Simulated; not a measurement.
Results of a calculation; reference values are marked as such.
Correlation energies from several functionals, in hartree. Species: Be3+ 1s1; Ti4+ [Ar]; Ac+ [Rn] 7s2. Code: a radial shooting solver on a logarithmic mesh with Libxc functionals. Model: non-relativistic Kohn-Sham, PBE, spin-polarised, spherical densities, point nucleus. Every spin shell is full or empty, so the densities are truly spherical. Functionals are evaluated on that one density, not self-consistently.

functional        Be3+      Ti4+      Ac+
PW92         -0.037695   -1.5857  -9.2524
PBEsol      -0.0086474  -0.88812  -6.1120
LYP                  0  -0.81472  -4.7853
P86          0.0048205  -0.87775  -6.1499
PW91        -0.0080322  -0.84359  -5.8601
AM05         -0.032907   -1.4454  -8.7299
SCAN                 0  -0.74924  -5.5102
B95                  0  -0.93050  -6.8207

Timing: 3 timed runs behind this took 0.11 to 0.48 s of wall time each, on one thread (processor not recorded).
